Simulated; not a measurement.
Calculated with an electronic-structure code (gas phase, PBE0-D4/def2-TZVP geometries, no zero-point term in ΔE). CCSD(T)/CBS adds triple-zeta CCSD(T) − MP2 to the extrapolated MP2 energy (def2 sets, frozen cores). def2 core potentials past Kr. For Ge, Sn outer-core shells are correlated without core-valence functions, which leaves a few kJ/mol of doubt a bond. Scalar relativity is left out up to krypton. One conformer a species, not always the lowest.

Reaction (redistribution): `[CH3][SnH]([OH])[OH]` + `[SH][Ge][Cl]` → `[CH3][SnH]([OH])[SH]` + `[OH][Ge][Cl]`

```json
{"species": "`[CH3][SnH]([OH])[OH]`", "CCSD(T)/CBS(def2) energy (Eh)": "-406.08036"}
{"species": "`[SH][Ge][Cl]`", "CCSD(T)/CBS(def2) energy (Eh)": "-2934.32884"}
{"species": "`[CH3][SnH]([OH])[SH]`", "CCSD(T)/CBS(def2) energy (Eh)": "-728.68928"}
{"species": "`[OH][Ge][Cl]`", "CCSD(T)/CBS(def2) energy (Eh)": "-2611.73425"}
```

Problem. Work out ΔE.

Solution. ΔE = (-728.68928) + (-2611.73425) − (-406.08036) − (-2934.32884) = -0.01433 Eh = -0.39 eV.

Largest T1 diagnostic among the species: 0.014.

From PBE to PBE0 (25 % exact exchange), in def2-TZVPP and without D4, ΔE moves by −0.03 eV. At CCSD(T), def2-SVP lies −0.04 eV from the extrapolated value and def2-TZVPP −0.02 eV. Leaving LDA and LC-ωPBE aside and taking each functional with its dispersion term where it has one, the values, not all of them listed here, spread over 0.09 eV, from ωB97X-V to revPBE-D4. LDA lies −0.03 eV from PBE without D4.

Wall times of runs on species here (4 to 10 atoms): revPBE-D4/def2-TZVPP single point (4 runs), 0.65 to 3.3 s each; PBE0-D4/def2-TZVPP single point (4 runs), 1.1 to 4.3 s each; wB97X-V/def2-TZVPP single point (4 runs), 2.5 to 11 s each; PBE0-D4/def2-TZVP vibrational analysis (4 runs), 20 s to 3.1 min each. They ran on 2 to 4 threads of Arm Neoverse V2 or Intel Xeon Platinum 8259CL (where recorded). Some hosts were shared with other jobs. The program was a development build.
